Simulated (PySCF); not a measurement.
Isomers of C5H11NO2Si2, mass 173.033 u with the commonest isotopes. Method used: PBE0/pcSseg-1 in PySCF (dipole) on a GFN2-xTB geometry, gas phase. One conformer each, none proved a minimum here; rigid rotors.

Question: Order these by dipole moment, smallest first.
A. `[CH3:1][SiH2:2][N:3]([SiH3:4])[CH2:5][C:6]#[C:7][C:8](=[O:9])[OH:10]` with C1–Si2–N3–Si4 69°, Si2–N3–C5–C6 74°, C7–C8–O10–H 180°
B. `[CH3:1][O:2][SiH2:3][Si@H:4]([OH:5])[n:6]1[cH:7][cH:8][cH:9][cH:10]1` with C1–O2–Si3–Si4 -177°, O2–Si3–Si4–O5 -72°, Si3–Si4–O5–H 54°, Si3–Si4–N6–C7 -47°
C. `[O:1]=[C:2]([OH:3])[C:4]#[C:5][CH2:6][CH2:7][N:8]([SiH3:9])[SiH3:10]` with O1–C2–O3–H 0°, C5–C6–C7–N8 180°, C6–C7–N8–Si9 82°
D. `[CH3:1][O:2][Si@@H:3]1[CH2:4][CH2:5][C@H:6]([C:7]#[N:8])[SiH2:9][O:10]1` with C1–O2–Si3–C4 167°, O2–Si3–C4–C5 -89°, Si3–C4–C5–C6 -62°, C4–C5–C6–C7 -167°, C5–C6–Si9–O10 -42°

Answer: A (1.31 D), C (2.37 D), B (3.90 D), D (4.30 D).

Question: Order these by out-of-plane moment Σ m c² = (Ia + Ib − Ic)/2, largest first.
A. `[O:1]=[C:2]([OH:3])[C:4]#[C:5][CH2:6][CH2:7][N:8]([SiH3:9])[SiH3:10]` with O1–C2–O3–H 0°, C5–C6–C7–N8 180°, C6–C7–N8–Si9 82°
B. `[CH3:1][O:2][SiH2:3][Si@H:4]([OH:5])[n:6]1[cH:7][cH:8][cH:9][cH:10]1` with C1–O2–Si3–Si4 -177°, O2–Si3–Si4–O5 -72°, Si3–Si4–O5–H 54°, Si3–Si4–N6–C7 -47°
C. `[CH3:1][SiH2:2][N:3]([SiH3:4])[CH2:5][C:6]#[C:7][C:8](=[O:9])[OH:10]` with C1–Si2–N3–Si4 69°, Si2–N3–C5–C6 74°, C7–C8–O10–H 180°
D. `[CH3:1][O:2][Si@@H:3]1[CH2:4][CH2:5][C@H:6]([C:7]#[N:8])[SiH2:9][O:10]1` with C1–O2–Si3–C4 167°, O2–Si3–C4–C5 -89°, Si3–C4–C5–C6 -62°, C4–C5–C6–C7 -167°, C5–C6–Si9–O10 -42°

Answer: C (104.22 u·Å²), D (74.93 u·Å²), A (69.72 u·Å²), B (26.09 u·Å²).

Question: Order these by rotational constant B, smallest first.
A. `[CH3:1][O:2][SiH2:3][Si@H:4]([OH:5])[n:6]1[cH:7][cH:8][cH:9][cH:10]1` with C1–O2–Si3–Si4 -177°, O2–Si3–Si4–O5 -72°, Si3–Si4–O5–H 54°, Si3–Si4–N6–C7 -47°
B. `[CH3:1][SiH2:2][N:3]([SiH3:4])[CH2:5][C:6]#[C:7][C:8](=[O:9])[OH:10]` with C1–Si2–N3–Si4 69°, Si2–N3–C5–C6 74°, C7–C8–O10–H 180°
C. `[CH3:1][O:2][Si@@H:3]1[CH2:4][CH2:5][C@H:6]([C:7]#[N:8])[SiH2:9][O:10]1` with C1–O2–Si3–C4 167°, O2–Si3–C4–C5 -89°, Si3–C4–C5–C6 -62°, C4–C5–C6–C7 -167°, C5–C6–Si9–O10 -42°
D. `[O:1]=[C:2]([OH:3])[C:4]#[C:5][CH2:6][CH2:7][N:8]([SiH3:9])[SiH3:10]` with O1–C2–O3–H 0°, C5–C6–C7–N8 180°, C6–C7–N8–Si9 82°

Answer: D (296.9 MHz), A (491.3 MHz), B (505.3 MHz), C (588.3 MHz).

```csv
SMILES,point group,Ia (u·Å²),Ib (u·Å²),Ic (u·Å²),κ,μa (D),μb (D),μc (D)
CO[SiH2][Si@H](O)n1cccc1,C1,205.04,1028.73,1181.58,-0.94,3.89,0.32,0.12
C[SiH2]N([SiH3])CC#CC(=O)O,C1,355.63,1000.07,1147.25,-0.87,0.00,1.10,0.71
O=C(O)C#CCCN([SiH3])[SiH3],Cs,227.48,1702.44,1790.47,-0.98,1.96,0.00,1.34
CO[Si@@H]1CC[C@H](C#N)[SiH2]O1,C1,250.82,858.99,959.96,-0.92,4.11,0.19,1.23
```

Run times: 4 timed runs behind this (PBE0/pcSseg-1 NMR shielding; inputs of 21 atoms) took 1.8 to 2.2 min of wall time each, on one thread of Arm Neoverse N1. The hosts were shared with other jobs.
